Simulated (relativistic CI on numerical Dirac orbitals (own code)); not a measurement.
**One change at a time: Ac⁶⁵⁺**

Base calculation: Dirac-Coulomb-Breit CI, separate exchange-only KLI orbitals for each configuration, model QED (radiative potential, 1s self-energy scaled to tabulated hydrogen-like ionisation energies), unscaled Slater integrals.

Configuration list (outside the closed core [Ne]): 3s2 3p6 3d6, 3s2 3p5 3d7, 3s2 3p4 3d8, 3s 3p6 3d7, 3p6 3d8, 3s 3p5 3d8, 3s2 3p6 3d5 4s, 3s2 3p6 3d5 4p, 3s2 3p4 3d7 4s, 3s2 3p6 3d5 4d, 3s2 3p5 3d6 4s, 3s2 3p6 3d5 4f, 3s2 3p6 3d4 4s2, 3s 3p6 3d6 4s, 3p6 3d7 4s, 3s2 3p6 3d5 5s. Levels of other configurations are missing.

The lowest level and the first level of each name with at least 55 % of one term (blank where a level has no safe partner in the second run):

```tsv
Level	Base (eV)	Shift (eV)
3s2 3p6 3d6 3F_4	0.000	0.000
3s2 3p6 3d6 3P_0	36.323	-2.982
3s2 3p6 3d6 3H_6	169.809	+6.825
3s2 3p6 3d6 3G_5	170.302	+5.223
3s2 3p6 3d6 3P_1	202.365	+0.754
3s2 3p6 3d6 3F_3	203.133	+2.383
3s2 3p6 3d6 5D_2	326.630	+4.674
3s2 3p6 3d6 5D_0	329.934	+3.884
3s2 3p6 3d6 3H_5	338.414	+8.469
3s2 3p6 3d6 1I_6	341.800	+10.425
3s2 3p6 3d6 1S_0	422.274	+3.095
3s2 3p5 3d7 5G°_6	575.126	+7.345
3s2 3p5 3d7 3P°_0	589.664	+3.956
3s2 3p5 3d7 3F°_4	609.697	+4.503
```

At this charge energies of transitions that change n are usually good to better than 1 %, and those within a shell (Δn = 0) to a few per cent.

**Question.** One thing was changed in a second run, which moved the levels as shown. Which?
A. one mean potential for all configurations
B. Breit term removed
C. configuration mixing switched off
D. QED terms removed

**Answer.** B. Breit term removed. The Breit term mainly narrows fine-structure intervals, so removing it widens them.

LS names give the leading component of a level, which can be under half, so a name can repeat, a term be missing and a line seem to break the LS rules.

Time and hardware: of two timed runs behind this, the shorter took 1.1 s of wall time and the longer 1.4 s, on one thread (processor not recorded).
